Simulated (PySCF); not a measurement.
CH₈FNSi₂, SMILES C[SiH2][Si@@H](N)F. Atoms are numbered in the order given.

```xyz
13

C      1.9873     0.6430    -1.5505
Si     0.6807    -0.6364    -1.0652
Si    -0.3878     0.0467     0.9034
N     -1.1923     1.5304     0.5632
F     -1.4002    -1.1540     1.3887
H      2.4521     0.3949    -2.5175
H      1.5270     1.6404    -1.6292
H      2.7830     0.6961    -0.7905
H      1.2972    -1.9870    -0.8997
H     -0.3568    -0.7375    -2.1402
H      0.5150     0.3024     2.0598
H     -1.5212     2.1363     1.3098
H     -1.7729     1.6264    -0.2647
```
Charge 0, spin multiplicity 1.

The structure is a stationary point at B3LYP-D3(BJ)/def2-SVP. The structure was generated by enumeration; whether it is a known compound was not checked. Other conformers were not sampled.

Computed with PBE/def2-TZVP (PySCF).

ESP charges are fitted to the potential on shells at 1.4 to 2.0 van der Waals radii. Atomic charges (e):

```
atom  Löwdin  meta-Löwdin  ESP fit  Mulliken    IAO
----  ------  -----------  -------  --------  -----
C1     -0.48        -0.57    -0.56     -0.46  -0.71
Si2     0.15         0.30     0.26      0.05   0.40
Si3    -0.04         0.85     0.59      0.50   0.98
N4     -0.25        -0.70    -0.99     -0.57  -0.83
F5     -0.02        -0.50    -0.31     -0.30  -0.54
H6      0.13         0.13     0.17      0.14   0.16
H7      0.13         0.13     0.15      0.14   0.16
H8      0.13         0.13     0.15      0.14   0.16
H9     -0.02        -0.07    -0.09     -0.02  -0.10
H10    -0.02        -0.08    -0.07     -0.02  -0.10
H11    -0.04        -0.11    -0.09     -0.06  -0.14
H12     0.16         0.24     0.40      0.23   0.27
H13     0.16         0.24     0.39      0.23   0.27
```

Q: Give the Mayer and Wiberg (Löwdin basis) orders of the bonds. (An estimate is asked for; the answer gives what the named calculation found.)

A: 
```tsv
bond	Mayer	Wiberg
C1–Si2	1.00	1.26
Si2–Si3	0.94	1.05
Si3–N4	1.21	1.59
Si3–F5	1.10	1.68
C1–H6	0.94	0.90
C1–H7	0.94	0.90
C1–H8	0.95	0.90
Si2–H9	0.94	0.92
Si2–H10	0.93	0.92
Si3–H11	0.91	0.91
N4–H12	0.91	0.95
N4–H13	0.91	0.95
```
